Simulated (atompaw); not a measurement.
**Rn (Z = 86): variants of one PAW (atompaw) potential**

Base potential:

radon (Rn), PAW, made with atompaw 4.2.0.5 (LDA (PW92), scalar-relativistic). Core [Xe] 4f14, reference 5d10 6s2 6p6. Waves: 6s (bound): rc 1.35 bohr; 6s channel at -0.05 Ry: rc 1.35 bohr; 6p (bound): rc 2.55 bohr; 6p channel at 0.05 Ry: rc 2.55 bohr; 5d (bound): rc 2.55 bohr; 5d channel at 0.35 Ry: rc 1.35 bohr. Local part: bessel scheme, radius 2.25 bohr. Core correction: smooth core density matched at 2.30 bohr. Augmentation charge: sinc compensation charge, radius 2.45 bohr; PAW radius 2.55 bohr; waves and projectors: custom polynom vanderbiltortho.

Cutoffs, loose and tight: the cutoffs (Ry, on a coarse ladder) from which the occupation-weighted sum of valence levels, in a spherical-Bessel basis at the reference potential, stays within 10 and 1 mRy of its value at 400 Ry. They see the waves, projectors and local potential, not the compensation charge or the core. A dash means not determined.

A true bound ghost makes a file unfit for plane-wave use even where its test errors are small: the radial tests pick states by their node count and pass the ghost by.

```tsv
change	outcome	cutoff, loose	cutoff, tight	bound ghosts
base	generated	30 Ry	55 Ry	s
local potential bessel scheme, radius 1.38 bohr	generated	30 Ry	55 Ry	s
reference 5d10 6s2 6p5	generated	30 Ry	55 Ry	s
augmentation sinc compensation charge, radius 2.45 bohr; PAW radius 2.55 bohr; waves and projectors: modrrkj vanderbiltortho	failed: atompaw: The overlap operator has at least one negative eigenvalue!	–	–	–
core correction smooth core density matched at 1.78 bohr	generated	30 Ry	55 Ry	s
wave 6s (bound): rc 1.35 bohr becomes 6s (bound): rc 1.60 bohr	failed: atompaw: The overlap operator has at least one negative eigenvalue!	–	–	–
wave 6s channel at -0.05 Ry: rc 1.35 bohr becomes 6s channel at -1.25 Ry: rc 1.35 bohr	generated	30 Ry	55 Ry	s
augmentation sinc compensation charge, radius 2.45 bohr; PAW radius 2.55 bohr; waves and projectors: custom rrkj gramschmidtortho	failed: atompaw: The overlap operator has at least one negative eigenvalue!	–	–	–
```

(1) What comes out with this change to the base: core [Xe] 4f14 5d10, valence charge 8; reference 6s2 6p5; waves now 6s (bound): rc 1.90 bohr; 6s channel at -1.75 Ry: rc 1.90 bohr; 6p (bound): rc 1.90 bohr; 6p channel at 4.15 Ry: rc 1.90 bohr; local potential bessel scheme, radius 1.75 bohr; core correction smooth core density matched at 1.45 bohr; augmentation sinc compensation charge, radius 1.75 bohr; PAW radius 1.90 bohr; waves and projectors: custom polynom vanderbiltortho?

Results:

(1) outcome: generated; cutoff, loose: 21 Ry; cutoff, tight: 40 Ry; bound ghosts: d.

Cost: 8 timed runs behind this (2 unconverged or failed) lasted 6.8 to 7.4 s of wall time each (median 7.1 s), on one thread (processor not recorded).
